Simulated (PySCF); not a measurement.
These are TPSSh-D3(BJ)/def2-TZVP (PySCF) values and carry that method's errors.

```python
import json, numpy as np
from pyscf import gto, dft
from fastk import lowrank_exchange
atoms = """
N      1.075079     0.074841     0.328339
Si    -0.558135     0.005943    -0.096517
Cl    -1.234307     1.914990    -0.317463
Cl    -1.555604    -0.968262     1.388992
Cl    -0.979734    -0.980545    -1.843443
H      1.544828    -0.740251     0.695269
H      1.705801     0.696366    -0.157049
"""
def scf(charge, spin, dm0=None):
    mol = gto.M(atom=atoms, basis='def2-tzvp', ecp={}, charge=charge, spin=spin, verbose=4, max_memory=5040)
    mf = dft.KS(mol, xc='tpssh').density_fit(auxbasis="def2-universal-jkfit")
    mf.disp = 'd3bj'
    mf.grids.level = 3
    mf.conv_tol = 1e-8
    mf.max_cycle = 60
    mf.kernel(dm0)
    if not mf.converged:
        mf = mf.newton().run(mf.mo_coeff, mf.mo_occ).undo_soscf()
    return mf
mf = scf(0, 0)
lowrank_exchange(mf)  # same exchange matrices as the stock routine, built faster for response steps
e, occ = np.ravel(mf.mo_energy), np.ravel(mf.mo_occ)
ev = 27.211386245988
occupied, empty = np.sort(e[occ > 0]) * ev, np.sort(e[occ == 0]) * ev
print("highest occupied levels (eV):", np.round(occupied[-6:], 3))
print("lowest empty levels (eV):", np.round(empty[:6], 3))
res = dict(converged=bool(mf.converged), energy=mf.e_tot, dispersion=float(mf.get_dispersion()) if mf.do_disp() else 0.0, nlc=bool(mf.do_nlc()), nao=mf.mol.nao, cycles=mf.cycles,
           occupied=occupied[-8:].tolist(), empty=empty[:8].tolist(), dipole=mf.dip_moment().tolist(), s2=float(mf.spin_square()[0]),
           mulliken=mf.mulliken_pop(verbose=3)[1].tolist(), meta_lowdin=mf.mulliken_meta(verbose=3)[1].tolist())
mf.grids = dft.gen_grid.Grids(mf.mol).set(level=2).build()  # coarser grid for the response steps
for singlet, n in ((True, 6), (False, 3)):
    td = mf.TDA(); td.singlet = singlet; td.nstates = n; td.conv_tol = 1e-4; td.kernel(); td.analyze(verbose=3)
    res["singlets" if singlet else "triplets"] = dict(e=(td.e * ev).tolist(), converged=np.ravel(td.converged).tolist(), f=td.oscillator_strength().tolist() if singlet else None)
dm = mf.make_rdm1()
res["vertical"] = []
for charge, spin in [(1, 1)]:
    ion = scf(charge, spin, np.array([dm / 2, dm / 2]) if dm.ndim == 2 else dm.sum(0))
    res["vertical"].append(dict(charge=charge, spin=spin, energy=ion.e_tot, converged=bool(ion.converged), s2=float(ion.spin_square()[0]), homo=float(np.ravel(ion.mo_energy)[np.ravel(ion.mo_occ) > 0].max() * ev)))
json.dump(res, open("result.json", "w"))
```

Output (fastk is a local helper that only speeds up exchange builds; the second block of atomic charges is the meta-Löwdin one):

```
nuclear repulsion = 445.00722465009
number of shells = 71
number of NR pGTOs = 314
number of NR cGTOs = 191
basis = def2-tzvp
ecp = {}

******** <class 'pyscf.df.df_jk.DFRKS'> ********
method = DFRKS
initial guess = minao
damping factor = 0
level_shift factor = 0
DIIS = <class 'pyscf.scf.diis.CDIIS'>
diis_start_cycle = 1
diis_space = 8
diis_damp = 0
SCF conv_tol = 1e-08
SCF conv_tol_grad = None
SCF max_cycles = 60
direct_scf = False
XC library pyscf.dft.libxc version 7.1.2
    S. Lehtola, C. Steigemann, M. J. T. Oliveira, and M. A. L. Marques,  SoftwareX 7, 1–5 (2018)
XC functionals = tpssh
    V. N. Staroverov, G. E. Scuseria, J. Tao, and J. P. Perdew,  J. Chem. Phys. 119, 12129 (2003)
radial grids:
    Treutler-Ahlrichs [JCP 102, 346 (1995); DOI:10.1063/1.469408] (M4) radial grids

becke partition: Becke, JCP 88, 2547 (1988); DOI:10.1063/1.454033
grids dens level: 3
symmetrized grids: False
small_rho_cutoff = 0
Initial guess from minao.
tot grids = 109344
******** <class 'pyscf.df.df.DF'> ********
auxbasis = def2-universal-jkfit
Calc dispersion correction with DFTD3.
Parameters: xc=tpssh, version=d3bj, atm=False
init E= -1726.87165437219
  HOMO = -0.325964950584433  LUMO = -0.0461537323974497  gap/eV = 7.61405
cycle= 1 E= -1726.3276419082  delta_E= 0.544  |g|= 0.553  |ddm|= 2.36
  HOMO = -0.211134531041296  LUMO = -0.00900134970007191  gap/eV = 5.50032
cycle= 2 E= -1726.2669171426  delta_E= 0.0607  |g|= 0.768  |ddm|= 0.878
  HOMO = -0.280385946599906  LUMO = -0.00325651889484782  gap/eV = 7.54108
cycle= 3 E= -1726.39032134938  delta_E= -0.123  |g|= 0.0962  |ddm|= 0.516
  HOMO = -0.277603387716088  LUMO = -0.0116788961706895  gap/eV = 7.23617
cycle= 4 E= -1726.39251938013  delta_E= -0.0022  |g|= 0.028  |ddm|= 0.099
  HOMO = -0.277469511964528  LUMO = -0.00915123082509122  gap/eV = 7.30131
cycle= 5 E= -1726.39265769072  delta_E= -0.000138  |g|= 0.00284  |ddm|= 0.0214
  HOMO = -0.277480165555762  LUMO = -0.00917039251583181  gap/eV = 7.30108
cycle= 6 E= -1726.3926587342  delta_E= -1.04e-06  |g|= 0.00162  |ddm|= 0.00301
  HOMO = -0.2775103962732  LUMO = -0.00916859650868979  gap/eV = 7.30195
cycle= 7 E= -1726.39265939323  delta_E= -6.59e-07  |g|= 0.0002  |ddm|= 0.0013
  HOMO = -0.277503784153149  LUMO = -0.00915684365784058  gap/eV = 7.30209
cycle= 8 E= -1726.39265940054  delta_E= -7.31e-09  |g|= 7.34e-05  |ddm|= 0.000204
  HOMO = -0.277510487112827  LUMO = -0.00916433399720412  gap/eV = 7.30207
Extra cycle  E= -1726.39265939935  delta_E= 1.19e-09  |g|= 9.96e-05  |ddm|= 0.000132
converged SCF energy = -1726.39265939935
highest occupied levels (eV): [-9.315 -9.258 -8.814 -8.772 -8.348 -7.551]
lowest empty levels (eV): [-0.249  0.403  0.609  1.231  1.996  2.004]
Calc dispersion correction with DFTD3.
Parameters: xc=tpssh, version=d3bj, atm=False
Dipole moment(X, Y, Z, Debye):  2.43073, -0.18388,  0.14796
 ** Mulliken atomic charges  **
charge of    0N =     -0.59065
charge of    1Si =      0.71904
charge of    2Cl =     -0.21053
charge of    3Cl =     -0.21060
charge of    4Cl =     -0.21581
charge of    5H =      0.25430
charge of    6H =      0.25425
 ** Mulliken atomic charges  **
charge of    0N =     -0.73045
charge of    1Si =      1.05455
charge of    2Cl =     -0.27194
charge of    3Cl =     -0.27199
charge of    4Cl =     -0.28914
charge of    5H =      0.25451
charge of    6H =      0.25447
tot grids = 68904

******** <class 'pyscf.tdscf.rks.TDA'> for <class 'pyscf.df.df_jk.DFRKS'> ********
nstates = 6 singlet
deg_eia_thresh = 1.000e-03
wfnsym = None
conv_tol = 0.0001
eigh lindep = 1e-12
eigh level_shift = 0
eigh max_cycle = 100

Excitation energies (eV)
[6.82042513 7.44971006 7.48206807 7.60015746 8.04656116 8.11167557]

** Singlet excitation energies and oscillator strengths **
Excited State   1:      6.82043 eV    181.78 nm  f=0.0070
Excited State   2:      7.44971 eV    166.43 nm  f=0.0245
Excited State   3:      7.48207 eV    165.71 nm  f=0.0001
Excited State   4:      7.60016 eV    163.13 nm  f=0.0010
Excited State   5:      8.04656 eV    154.08 nm  f=0.0294
Excited State   6:      8.11168 eV    152.85 nm  f=0.0356

******** <class 'pyscf.tdscf.rks.TDA'> for <class 'pyscf.df.df_jk.DFRKS'> ********
nstates = 3 triplet
deg_eia_thresh = 1.000e-03
wfnsym = None
conv_tol = 0.0001
eigh lindep = 1e-12
eigh level_shift = 0
eigh max_cycle = 100

Excitation energies (eV)
[6.48412515 7.09424059 7.16001524]

** Triplet excitation energies and oscillator strengths **
Excited State   1:      6.48413 eV    191.21 nm  f=0.0000
Excited State   2:      7.09424 eV    174.77 nm  f=0.0000
Excited State   3:      7.16002 eV    173.16 nm  f=0.0000

nuclear repulsion = 445.00722465009
number of shells = 71
number of NR pGTOs = 314
number of NR cGTOs = 191
basis = def2-tzvp
ecp = {}

******** <class 'pyscf.df.df_jk.DFUKS'> ********
method = DFUKS
initial guess = minao
damping factor = 0
level_shift factor = 0
DIIS = <class 'pyscf.scf.diis.CDIIS'>
diis_start_cycle = 1
diis_space = 8
diis_damp = 0
SCF conv_tol = 1e-08
SCF conv_tol_grad = None
SCF max_cycles = 60
direct_scf = False
number electrons alpha = 37  beta = 36
XC library pyscf.dft.libxc version 7.1.2
    S. Lehtola, C. Steigemann, M. J. T. Oliveira, and M. A. L. Marques,  SoftwareX 7, 1–5 (2018)
XC functionals = tpssh
    V. N. Staroverov, G. E. Scuseria, J. Tao, and J. P. Perdew,  J. Chem. Phys. 119, 12129 (2003)
radial grids:
    Treutler-Ahlrichs [JCP 102, 346 (1995); DOI:10.1063/1.469408] (M4) radial grids

becke partition: Becke, JCP 88, 2547 (1988); DOI:10.1063/1.454033
grids dens level: 3
symmetrized grids: False
small_rho_cutoff = 0
tot grids = 109344
******** <class 'pyscf.df.df.DF'> ********
auxbasis = def2-universal-jkfit
Calc dispersion correction with DFTD3.
Parameters: xc=tpssh, version=d3bj, atm=False
init E= -1726.39265939935
  alpha nocc = 37  HOMO = -0.277497941628241  LUMO = -0.00915292013113696
  beta  nocc = 36  HOMO = -0.306766151940979  LUMO = -0.277497941628242

WARN: HOMO -0.277497941628241 >= LUMO -0.277497941628242

cycle= 1 E= -1725.94507844166  delta_E= 0.448  |g|= 0.35  |ddm|= 0.507
  alpha nocc = 37  HOMO = -0.497615444762372  LUMO = -0.258215811615885
  beta  nocc = 36  HOMO = -0.507883040251603  LUMO = -0.49560640111413
  HOMO = -0.497615444762  LUMO = -0.495606401114  gap/eV = 0.05467
cycle= 2 E= -1725.59524607007  delta_E= 0.35  |g|= 0.915  |ddm|= 0.979
  alpha nocc = 37  HOMO = -0.520655263109358  LUMO = -0.217693888499666
  beta  nocc = 36  HOMO = -0.507404447814684  LUMO = -0.491414808985387
  HOMO = -0.507404447815  LUMO = -0.491414808985  gap/eV = 0.43510
cycle= 3 E= -1726.01071808106  delta_E= -0.415  |g|= 0.115  |ddm|= 0.88
  alpha nocc = 37  HOMO = -0.497374755171391  LUMO = -0.206242771604621
  beta  nocc = 36  HOMO = -0.488637256267172  LUMO = -0.474999708587029
  HOMO = -0.488637256267  LUMO = -0.474999708587  gap/eV = 0.37110
cycle= 4 E= -1726.01295762566  delta_E= -0.00224  |g|= 0.0935  |ddm|= 0.215
  alpha nocc = 37  HOMO = -0.499395775644556  LUMO = -0.2015550996091
  beta  nocc = 36  HOMO = -0.492581305259407  LUMO = -0.46791469343264
  HOMO = -0.492581305259  LUMO = -0.467914693433  gap/eV = 0.67121
cycle= 5 E= -1726.01785683883  delta_E= -0.0049  |g|= 0.0385  |ddm|= 0.126
  alpha nocc = 37  HOMO = -0.501868372394491  LUMO = -0.203517263427536
  beta  nocc = 36  HOMO = -0.496498242592676  LUMO = -0.467281680996173
  HOMO = -0.496498242593  LUMO = -0.467281680996  gap/eV = 0.79502
cycle= 6 E= -1726.01868413204  delta_E= -0.000827  |g|= 0.0101  |ddm|= 0.0443
  alpha nocc = 37  HOMO = -0.501110273818684  LUMO = -0.203103569273818
  beta  nocc = 36  HOMO = -0.495849590287104  LUMO = -0.466360794459318
  HOMO = -0.495849590287  LUMO = -0.466360794459  gap/eV = 0.80243
cycle= 7 E= -1726.0187497192  delta_E= -6.56e-05  |g|= 0.00265  |ddm|= 0.0122
  alpha nocc = 37  HOMO = -0.501129396717798  LUMO = -0.203173322742209
  beta  nocc = 36  HOMO = -0.495979499162006  LUMO = -0.466298315264715
  HOMO = -0.495979499162  LUMO = -0.466298315265  gap/eV = 0.80767
cycle= 8 E= -1726.01875430123  delta_E= -4.58e-06  |g|= 0.000919  |ddm|= 0.00285
  alpha nocc = 37  HOMO = -0.501111342670976  LUMO = -0.203234515205085
  beta  nocc = 36  HOMO = -0.49601761893803  LUMO = -0.466316231092293
  HOMO = -0.496017618938  LUMO = -0.466316231092  gap/eV = 0.80822
cycle= 9 E= -1726.01875470137  delta_E= -4e-07  |g|= 0.000526  |ddm|= 0.00136
  alpha nocc = 37  HOMO = -0.501097605749008  LUMO = -0.203230740363107
  beta  nocc = 36  HOMO = -0.496015334688833  LUMO = -0.466325870976029
  HOMO = -0.496015334689  LUMO = -0.466325870976  gap/eV = 0.80789
cycle= 10 E= -1726.01875482442  delta_E= -1.23e-07  |g|= 0.000319  |ddm|= 0.000988
  alpha nocc = 37  HOMO = -0.50108210167385  LUMO = -0.203220879052354
  beta  nocc = 36  HOMO = -0.49601014963278  LUMO = -0.466314265940593
  HOMO = -0.496010149633  LUMO = -0.466314265941  gap/eV = 0.80807
cycle= 11 E= -1726.01875489489  delta_E= -7.05e-08  |g|= 5.41e-05  |ddm|= 0.000453
  alpha nocc = 37  HOMO = -0.501086331614131  LUMO = -0.203229213277471
  beta  nocc = 36  HOMO = -0.496017173301974  LUMO = -0.466318124930243
  HOMO = -0.496017173302  LUMO = -0.46631812493  gap/eV = 0.80815
cycle= 12 E= -1726.01875489617  delta_E= -1.28e-09  |g|= 4.25e-05  |ddm|= 8.73e-05
  alpha nocc = 37  HOMO = -0.501080669152839  LUMO = -0.203220737439964
  beta  nocc = 36  HOMO = -0.496013886382462  LUMO = -0.466315367895471
  HOMO = -0.496013886382  LUMO = -0.466315367895  gap/eV = 0.80814
Extra cycle  E= -1726.01875489318  delta_E= 2.99e-09  |g|= 8.35e-05  |ddm|= 0.000106
converged SCF energy = -1726.01875489318  <S^2> = 0.75664501  2S+1 = 2.006634
```

Cost: about 7 core-minutes (a rough figure).
